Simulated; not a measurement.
Intended: Cl$_{6}$In$_{2}$, singlet, at a GFN2-xTB geometry (such geometries of metal compounds can be far from the true shape) (core potentials on In), the program with PBE/def2-SVP.

Input for the program:
Input:
```yaml
crystal:
  periodic: [false, false, false]
  atoms:
    - {symbol: In, position_ang: [1.79213589, -0.01152494, -0.00829581]}
    - {symbol: In, position_ang: [-1.79213589, 0.01152494, 0.00829581]}
    - {symbol: Cl, position_ang: [0.01119462, 1.74632090, -0.00771055]}
    - {symbol: Cl, position_ang: [2.08791893, -0.01070128, 0.60768678]}
    - {symbol: Cl, position_ang: [2.75891222, -0.02682813, -2.07061025]}
    - {symbol: Cl, position_ang: [-0.01119462, -1.74632090, 0.00771055]}
    - {symbol: Cl, position_ang: [-2.75891222, 0.02682813, 2.07061025]}
    - {symbol: Cl, position_ang: [-2.77807937, 0.00877940, -2.04497948]}
basis:
  gaussian:
    orbitals: def2-SVP
hamiltonian:
  xc: pbe
```

It wrote (shortened):

```
Functional definition: PBE
1802 factors; their error is unknown
mean field evaluation 1: about -84764.7736 eV, gradient 4.2e1 eV
mean field evaluation 2: about -84759.3296 eV, gradient 6.1e1 eV
mean field evaluation 4: about -84768.9215 eV, gradient 4.8e0 eV
mean field evaluation 8: about -84769.0527 eV, gradient 1.8e-1 eV
mean field evaluation 16: about -84768.9406 eV, gradient 2.4e-4 eV
mean field -84768.94063443 eV, -3115.2011098636 hartree, gradient 4.2e-5 eV, S^2 0.000000; 0 other end points of the search recorded, 0 dependent functions left out
reference -84768.94069511 eV, -3115.2011120935 hartree; 72, 72 occupied and 88, 88 virtual orbitals, 1802 factors
Total energy: -84768.94069511 eV, -3115.2011120935 hartree
```

Question: What went wrong, and how is it mended?

Answer: Two atoms were placed far too close. The run ends without an error, but with the wrong result: -3115.20111 Eh against -3139.79953 Eh for the correct input (24.60 Eh). Mend: move them back to a bonding distance.
```diff
-    - {symbol: Cl, position_ang: [2.08791893, -0.01070128, 0.60768678]}
+    - {symbol: Cl, position_ang: [2.77807937, -0.00877940, 2.04497948]}
```
